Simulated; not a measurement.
Results of a calculation; reference values are marked as such.
All-electron atom: Db in [Rn] 5f14 6d3 7s2.

Level of theory: scalar-relativistic Kohn-Sham, PBE, spin-unpolarised, spherical densities, finite nucleus; Fermi nuclear charge, rms radius 5.96 fm (estimated from 0.836 A^(1/3) + 0.57 fm) (a radial shooting solver on a logarithmic mesh with Libxc functionals).

Energy parts (hartree):
total: -39448.2252
kinetic: 49650.0488
electron-nucleus: -102846.0946
Hartree: 14351.1226
exchange-correlation: -603.3019

Orbitals (lengths in bohr, moments of r in powers of bohr; r(max) is where P^2 peaks):
orbital,occ.,eigenvalue (hartree),r(max),<r^4>,<1/r>,<r>
1s,2,-5939.744,0.006214,9.317e-08,159.7,0.01105
2s,2,-1172.272,0.03880,0.00001185,37.73,0.04635
2p,6,-918.8367,0.03476,0.00001275,28.72,0.04520
3s,2,-308.1213,0.1112,0.0004179,13.66,0.1202
3p,6,-239.7543,0.1176,0.0005656,11.20,0.1279
3d,10,-192.3264,0.09689,0.0004478,10.19,0.1173
4s,2,-84.48352,0.2463,0.007942,5.990,0.2572
4p,6,-62.28774,0.2703,0.01204,5.039,0.2835
4d,10,-44.21028,0.2727,0.01469,4.531,0.2927
4f,14,-26.53375,0.2316,0.01413,4.187,0.2805
5s,2,-20.23871,0.4962,0.1227,2.803,0.5155
5p,6,-13.01063,0.5605,0.2152,2.345,0.5894
5d,10,-6.66066,0.6209,0.3969,1.982,0.6746
5f,14,-0.86338,0.7216,1.815,1.465,0.8991
6s,2,-3.07871,1.021,2.713,1.208,1.110
6p,6,-1.35605,1.249,7.658,0.9184,1.414
6d,3,-0.10762,1.831,139.8,0.5134,2.563
7s,2,-0.23416,2.641,197.2,0.4016,3.129

The highest occupied level is 6d at -2.928 eV. For comparison, the ionisation energy in NIST's Atomic Spectra Database is 6.8 eV (theoretical). In exact Kohn-Sham theory the highest level is minus the ionisation energy, but local and semilocal functionals leave it too shallow, through self-interaction and a potential that decays too fast; potentials with the right tail come closer.

Beside tabulated values, note that spin-unpolarised runs miss the spin-polarisation part of the exchange energy of open shells, and scalar-relativistic runs lack spin-orbit coupling.

The run behind this took 0.16 s of wall time on one thread (processor not recorded).
